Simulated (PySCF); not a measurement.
Compound: C4H5N3.
SMILES with atom numbers: `[CH2:1]=[CH:2][c:3]1[n:4][cH:5][n:6][nH:7]1`

Geometry (GFN2-xTB, Å), atoms numbered from 1 in this order:
```
atom  x, y, z in Å
C1    -2.1147   -0.7823    0.1984
C2    -1.3095    0.2680    0.0917
C3     0.1262    0.1522    0.1297
N4     0.8436   -0.9494    0.2684
C5     2.1137   -0.5161    0.2400
N6     2.2377    0.7836    0.0933
N7     0.9718    1.2082    0.0232
H8    -3.1855   -0.6823    0.1680
H9    -1.7066   -1.7707    0.3196
H10   -1.6956    1.2718   -0.0308
H11    2.9550   -1.1716    0.3296
H12    0.7650    2.1880   -0.0926
```

NICS is the negative of the GIAO shielding at a point without a nucleus: at the ring centre (0) and 1 Å above and below it (1); zz is the component along the ring normal. Level: GIAO PBE0/pcSseg-1 (PySCF, non-relativistic, gas phase) on the GFN2-xTB geometry, one conformer.

Ring bond lengths (Å), with Mayer bond orders in brackets: C3–N4 1.322 (1.50), N4–C5 1.342 (1.41), C5–N6 1.314 (1.58), N6–N7 1.337 (1.18), N7–C3 1.357 (1.10).

What do the NICS probes read (ppm)?

```
          ring                                                 type  NICS(0)  NICS(1), two faces  NICS(1)zz, two faces  rms pucker (Å)  centre to ring atoms, mean (Å)
C3–N4–C5–N6–N7  5-membered ring with 3 N; formal bonds all aromatic    -12.4       -11.6 / -11.6         -30.8 / -30.8            0.00                            1.13
```

What can be read from them?

- C3–N4–C5–N6–N7: mean NICS(1)zz -30.8 ppm, shielded, aromatic by this magnetic criterion (flat ring, no four-coordinate atom).

How equal are the bonds by HOMA? HOMA = 1 − mean of α(R − Ropt)² over the ring bonds, with Krygowski's 1993 parameters (CN: Ropt 1.334 Å, α 93.52 Å⁻²; NN: Ropt 1.309 Å, α 130.33 Å⁻²).

- C3–N4–C5–N6–N7: HOMA 0.96; the largest term is that of N6–N7, α(R − Ropt)² = 0.10. The geometric and the magnetic index point the same way.

The PBE0/pcSseg-1 NMR shielding run behind this (12 atoms in its input) took 18 s of wall time on one thread of Arm Neoverse V1, with a peak memory of 0.69 GiB. The host was shared with other jobs, which can slow a run.
